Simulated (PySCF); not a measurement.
Compound: C4H5BrO.
Z-matrix (Å and degrees, PBE0-D3(BJ)/def2-SVP geometry), rows numbered from 1:
```
C 
C   1  1.3292
O   2  1.3655  1  120.99
C   3  1.3417  2  120.44  1   174.67
C   4  1.3310  3  122.78  2   132.83
Br  4  1.9067  3  115.72  2   -51.29
H   1  1.0918  2  121.20  3    -1.08
H   1  1.0897  2  119.52  3   178.69
H   2  1.0942  1  123.68  3  -179.25
H   5  1.0883  4  121.19  3   173.91
H   5  1.0916  4  118.74  3    -4.85
```

The calculation used core-valence-separated Tamm–Dancoff BHandHLYP/aug-pcX-1 (pcseg-1 on H, def2-SVPD on Br) in PySCF, non-relativistic, gas phase, PBE0-D3(BJ)/def2-SVP geometry. Absolute energies from this functional tend to lie a few eV below measured edges; no shift was applied.

(1) List the carbon K-edge absorption lines.

(2) List the oxygen K-edge absorption lines.

Results:

(1) 
```csv
E (eV),f,core hole on,main final orbital,polarisation
282.77,0.0548,C1,spread,normal to the local trigonal plane
282.79,0.0558,C5,LUMO+1 (66 %),normal to the local trigonal plane
284.34,0.0683,C2,spread,normal to the local trigonal plane
285.34,0.0697,C4,LUMO+1 (74 %),normal to the local trigonal plane
285.50,0.0112,C5,LUMO (60 %),in the local trigonal plane
285.76,0.0102,C1,LUMO+3 (64 %),in the local trigonal plane
285.98,0.0630,C4,LUMO (59 %),in the local trigonal plane
286.10,0.0068,C5,LUMO+2 (59 %),in the local trigonal plane
286.19,0.0248,C1,LUMO+4 (30 %),in the local trigonal plane
286.79,0.0002,C1,LUMO+1 (63 %),–
286.88,0.0200,C5,spread,in the local trigonal plane
287.13,0.0029,C1,spread,mixed
287.22,0.0051,C1,LUMO (33 %),normal to the local trigonal plane
287.38,0.0026,C1,LUMO+7 (31 %),mixed
287.42,0.0069,C5,spread,mixed
287.53,0.0022,C1,spread,in the local trigonal plane
287.68,0.0046,C5,LUMO+7 (30 %),mixed
287.69,0.0385,C2,spread,in the local trigonal plane
287.81,0.0004,C5,LUMO+4 (40 %),–
```

The first line with a tenth or more of the strongest one's intensity is at 282.77 eV (f = 0.055), with the hole on C1 (terminal =CH2 carbon), polarised normal to the local trigonal plane: a 1s→π* resonance. The strongest listed is at 285.34 eV (f = 0.070; C4, 1s→π*).

(2) 
| E (eV) | f | core hole on | main final orbital |
| --- | --- | --- | --- |
| 533.96 | 0.0150 | O3 | LUMO+1 (47 %) |
| 534.34 | 0.0015 | O3 | LUMO (53 %) |
| 534.66 | 0.0203 | O3 | LUMO+5 (47 %) |
| 535.59 | 0.0039 | O3 | spread |
| 536.05 | 0.0156 | O3 | LUMO+3 (32 %) |
| 536.35 | 0.0059 | O3 | LUMO+4 (68 %) |
| 536.56 | 0.0006 | O3 | LUMO+2 (74 %) |

The first line with a tenth or more of the strongest one's intensity is at 533.96 eV (f = 0.015), with the hole on O3 (ether oxygen). The strongest listed is at 534.66 eV (f = 0.020; O3).

Roots within 0.03 eV whose holes lie on the same, on equivalent or on shared atoms are summed into one line, and the highest roots are left out, as the search may have cut off their partners. Final orbitals are the ground state's empty Kohn–Sham orbitals. A dash: too weak, shared between unlike atoms, or no plane or axis to refer to.

Task: What is the summed oscillator strength of the listed C K lines, and their intensity-weighted mean energy?

Result: Σf = 0.448 over 19 lines from 282.77 to 287.81 eV; the weighted mean is 285.10 eV. The strongest line holds 16 % of the sum.

Only the lowest roots of each edge were sought. Relativistic effects, spin–orbit coupling among them, are left out although an element past zinc is present.

On one thread, AMD EPYC (x86_64), shared host, this took 34 s wall and 0.93 GiB of memory at its peak.

One conformer stands for the species.
